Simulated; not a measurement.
C$_{3}$H$_{8}$Si, charge +1, doublet, at a GFN2-xTB geometry (a state made from the parent by changing its charge; the spin is typed, not shown lowest). Base run: R2SCAN/pcseg-1.

Geometry (Å):
```xyz
12

C      1.0583     0.4773     0.9711
C      0.9650    -0.6987     0.0119
Si    -0.8421    -0.3798    -0.7727
C     -0.3188     0.9901     0.5810
H      1.8632     1.1676     0.7381
H      1.1358     0.1848     2.0138
H      1.6898    -0.6597    -0.7967
H      0.9457    -1.6650     0.5083
H     -1.8796    -1.3109    -0.3499
H     -0.8504     0.0798    -2.1550
H     -0.2991     1.9566     0.0850
H     -1.0432     0.9512     1.3900
```
Charge +1, spin multiplicity 2.
Orbitals are unrestricted.
All else is at the program's defaults.
Base energy -408.11334 Eh.

Each row names what was changed in the base input (with any setting that the change needs).

```
change                                                           ΔE vs base (kcal/mol)  <S^2>
---------------------------------------------------------------  ---------------------  -----
base                                                                             0.000  0.755
charge = 2; multiplicity = 3; reference = restricted open-shell                  384.3  2.000
charge = 0; multiplicity = 1                                                    -191.6  0.000
charge = 1; multiplicity = 4; reference = restricted open-shell                    ___    3.750
charge = 1; multiplicity = 4                                                     144.5  3.762
charge = 3; multiplicity = 2; reference = restricted open-shell                  895.0  0.750
charge = 2; multiplicity = 3                                                       ___    ___
reference = restricted open-shell                                                 1.09  0.750
charge = 3; multiplicity = 2                                                       ___    ___
charge = 2; multiplicity = 1                                                     365.9  0.000
charge = 1; multiplicity = 6                                                     330.6  8.762
```

Task: Complete the blanks.

Result: 
- charge = 1; multiplicity = 4; reference = restricted open-shell, ΔE vs base (kcal/mol): 147.3
- charge = 2; multiplicity = 3, ΔE vs base (kcal/mol): 382.6
- charge = 2; multiplicity = 3, <S^2>: 2.006
- charge = 3; multiplicity = 2, ΔE vs base (kcal/mol): 894.2
- charge = 3; multiplicity = 2, <S^2>: 0.756

All states are at the same geometry, so the differences are vertical. Another spin state of an ion may lie lower. Anions depend strongly on diffuse functions, and one that lies above the neutral species isn't bound at this level. A row whose <S^2> is well above S(S+1) is a mixture of spin states.
